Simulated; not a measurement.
Species: P XIV. Configuration: [He]. All-electron calculation, scalar-relativistic Kohn-Sham, BLYP, spin-polarised, spherical densities, point nucleus. Program: a radial shooting solver on a logarithmic mesh with Libxc functionals.

Radial electron density D(r) = 4 pi r^2 rho(r):

```
   r/bohr * D(r) (the largest magnitude, 15.8, reaches the edge; | marks zero)
 0.005348 | *
 0.006479 |  *
 0.007851 |    *
 0.009437 |     *
  0.01143 |        *
  0.01385 |           *
  0.01679 |               *
  0.02018 |                   *
  0.02445 |                         *
  0.02963 |                                *
  0.03561 |                                       *
  0.04315 |                                              *
  0.05228 |                                                   *
  0.06335 |                                                      *
  0.07614 |                                                     *
  0.09226 |                                                 *
   0.1118 |                                        *
   0.1344 |                              *
   0.1628 |                   *
   0.1973 |          *
    0.239 |    *
   0.2873 | *
   0.3482 *
   0.4218 *
   0.5071 *
   0.6144 *
```

D(r) has 1 maximum, at r = 0.0675 bohr.

Run time: the run behind this took 0.06 s of wall time on one thread of Intel Xeon Platinum 8375C. The host was shared with other jobs, which can slow a run.
